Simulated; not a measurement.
Geometry optimisation, DFT PBEsol, scalar-relativistic, plane waves, PAW.

The input (input.yaml):

```yaml
crystal:
  lattice:
    - [7.398, 0.0, 0.0]
    - [-3.699, 6.406856, 0.0]
    - [0.0, 0.0, 13.0]
  atoms:
    - { symbol: C, position: [0.0, 0.0, 0.0769231] }
    - { symbol: C, position: [0.2222222, 0.1111111, 0.0769231] }
    - { symbol: C, position: [0.0, 0.3333333, 0.0769231] }
    - { symbol: C, position: [0.2222222, 0.4444444, 0.0769231] }
    - { symbol: C, position: [0.0, 0.6666667, 0.0769231] }
    - { symbol: C, position: [0.2222222, 0.7777778, 0.0769231] }
    - { symbol: C, position: [0.3333333, 0.0, 0.0769231] }
    - { symbol: C, position: [0.5555556, 0.1111111, 0.0769231] }
    - { symbol: C, position: [0.3333333, 0.3333333, 0.0769231] }
    - { symbol: C, position: [0.5555556, 0.4444444, 0.0769231] }
    - { symbol: C, position: [0.3333333, 0.6666667, 0.0769231] }
    - { symbol: C, position: [0.5555556, 0.7777778, 0.0769231] }
    - { symbol: C, position: [0.6666667, 0.0, 0.0769231] }
    - { symbol: C, position: [0.8888889, 0.1111111, 0.0769231] }
    - { symbol: C, position: [0.6666667, 0.3333333, 0.0769231] }
    - { symbol: C, position: [0.8888889, 0.4444444, 0.0769231] }
    - { symbol: C, position: [0.6666667, 0.6666667, 0.0769231] }
    - { symbol: C, position: [0.8888889, 0.7777778, 0.0769231] }
    - { symbol: Cl, position: [0.6039932, 0.2163599, 0.2676923] }
    - { symbol: Cl, position: [0.7332634, 0.527069, 0.2715385] }
basis:
  ecutwfc: 420.0
kpoints:
  mp_grid: { grid: [2, 2, 1] }
hamiltonian:
  xc: pbesol
  pseudopotentials: { kind: paw, paw: { folder: soft_1 } }
scf:
  occupations: { method: fermi_dirac, width: 0.05 }
  lower_state_search: "off"
relax:
  f_tol: 0.03
  max_steps: 60
  adjacent_minimum: "off"
```

Command:

```bash
$ dft run input.yaml --threads 1 --pin off --max-ram 3072MiB --backend cpu --events-out ev --progress --plain --runs-dir out
```

Problem. Where does it end, and by what steps?

Solution. The run converged. The force dipped under the threshold on the way, but the program's further checks kept it going. Limits of this set-up: coarse k mesh, slab without dipole correction, no dispersion correction for a molecule that may bind weakly, PAW files made for another functional. After 12 steps the energy has fallen by 1.064 eV; Cl19 moved furthest, 1.28 Å.

```csv
step,energy less start (eV),largest force component (eV/Å),accepted
0,0.0000,2.101,yes
1,-0.6161,1.007,yes
2,-0.8547,0.481,yes
3,-0.9786,0.248,yes
4,-1.0338,0.103,yes
5,-1.0565,0.062,yes
6,-1.0615,0.121,yes
7,-1.0628,0.075,yes
8,-1.0635,0.028,yes
9,-1.0635,0.028,yes
10,-1.0637,0.020,yes
11,-1.0640,0.022,yes
12,-1.0642,0.025,yes
```

```xyz
20
Lattice="7.3980 0.0000 0.0000 -3.6990 6.4069 0.0000 0.0000 0.0000 13.0000" Properties=species:S:1:pos:R:3
C -0.042 -0.007 0.885
C 1.197 0.708 0.885
C -1.269 2.131 0.885
C -0.042 2.839 0.885
C -2.502 4.259 0.884
C -1.269 4.972 0.884
C 2.431 -0.004 0.884
C 3.657 0.704 0.883
C 1.197 2.124 0.885
C 2.430 2.836 0.884
C -0.042 4.264 0.885
C 1.197 4.979 0.885
C 4.896 -0.011 0.884
C 6.129 0.700 0.885
C 3.657 2.128 0.883
C 4.895 2.843 0.884
C 2.430 4.267 0.885
C 3.657 4.974 0.885
Cl 4.177 1.488 4.653
Cl 3.650 3.417 4.437
```

Whether the end is a true minimum wasn't checked by a vibrational analysis.

Run time: 72 s on 1 thread of Arm Neoverse V2, on a shared host, peak memory 0.68 GiB.
